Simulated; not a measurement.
Values are calculated unless marked as measured or tabulated.
How relativity changes the ionisation of the seaborgium ion Sg+ ([Rn] 5f14 6d3 7s2) to Sg2+ ([Rn] 5f14 6d3 7s1). Spin-unpolarised spherical Kohn-Sham, PBEsol, point nucleus unless stated (finite: rms radius 5.9666 fm), a radial shooting solver on a logarithmic mesh with Libxc functionals. A level marked "c x" has the speed of light scaled by that factor and shares open shells by 2j + 1; other Dirac levels either fill j = l - 1/2 first or share by 2j + 1.

level                               E(Sg+) (hartree)  E(Sg2+) (hartree)  IE (eV)   HOMO  <r> HOMO (bohr)
non-rel.                                 -35923.2272        -35922.7105   14.060     7s            3.389
scalar-rel.                              -40524.7458        -40524.0823   18.055     6d            2.156
scalar-rel., finite nucleus              -40445.0158        -40444.3552   17.976     6d            2.154
Dirac, 2j+1 shares                       -40818.5356        -40817.8723   18.049  6d5/2            2.226
Dirac, low j first                       -40818.6402        -40817.9867   17.783  6d3/2            2.094
Dirac, 2j+1 shares, finite nucleus       -40736.0006        -40735.3402   17.971  6d5/2            2.224
Dirac, c x 3                             -36310.6579        -36310.1314   14.329  7s1/2            3.335
Dirac, c x 5                             -36059.9419        -36059.4218   14.154  7s1/2            3.370
Dirac, c x 100                           -35923.5653        -35923.0485   14.061  7s1/2            3.389

NIST Atomic Spectra Database: 17.1 eV (semi-empirical). The relativistic part of the total energy of Sg+ is -4813 hartree (Dirac, 2j+1 shares, finite nucleus), 13 % of the non-relativistic value. Spin polarisation and multiplet splitting of open shells are left out at every level.

Beside tabulated values, note that relativity, absent from the non-relativistic runs, is large for the heavy elements, and spin-unpolarised runs miss the spin-polarisation part of the exchange energy of open shells, and scalar-relativistic runs lack spin-orbit coupling.

Run times: 18 timed runs behind this took 0.2 to 0.32 s of wall time each (median 0.29 s), on one thread (processor not recorded).
